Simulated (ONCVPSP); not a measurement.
# Building the ONCV potential for Os (Z = 76) (PBE, scalar-relativistic).

ONCVPSP 4.0.1 input, shortened (lines: element, Z, core and valence counts, functional; n l f; lmax; l rc ep ncon nbas qcut; lloc lpopt rc5 dvloc0; l nproj debl; icmod fcfact rcfact), PBE, scalar-relativistic:

```
  Os 76.00   10    5        4      upf
    1    0    2.00
    2    0    2.00
    2    1    6.00
    3    0    2.00
    3    1    6.00
    3    2   10.00
    4    0    2.00
    4    1    6.00
    4    2   10.00
    4    3   14.00
    5    0    2.00
    5    1    6.00
    5    2    6.00
    6    0    1.50
    6    1    0.50
    2
    0    1.80    0.00    5    9    6.80
    1    1.95    0.00    5    9    8.40
    2    2.40    0.00    3    7    7.70
    4    3    1.30    1.00
    0    2    0.80
    1    2    3.10
    2    3    3.30
    1    0.65    0.00
```

All-electron outer shells of the reference configuration (PBE, scalar-relativistic, ld1.x):

| shell | level (eV) | outermost node (bohr) | outermost maximum (bohr) |
| --- | --- | --- | --- |
| 4d | -273.79 | 0.21 | 0.44 |
| 5s | -92.49 | 0.51 | 0.91 |
| 4f | -52.91 | – | 0.40 |
| 5p | -51.78 | 0.55 | 1.03 |
| 5d | -7.13 | 0.60 | 1.36 |
| 6s | -6.79 | 1.20 | 2.45 |
| 6p | -1.73 | 1.43 | 3.47 |

Problem. Estimate the cutoffs (Ha) at which the residual kinetic energy of the hardest occupied pseudo-wave falls to 1 and 0.1 mHa per electron.

Solution. 20 Ha and 26 Ha.

Problem. Does the potential have ghost states?

Solution. No bound ghost flagged; no localised positive-energy state flagged.

Its largest configuration-test error is -15 meV (5s2 5p6 5d6 6s0 6p0). 1 of 4 tests not solved or not reliable.

Run time: the ONCVPSP run behind this needed 5.9 s on one thread (processor not recorded).
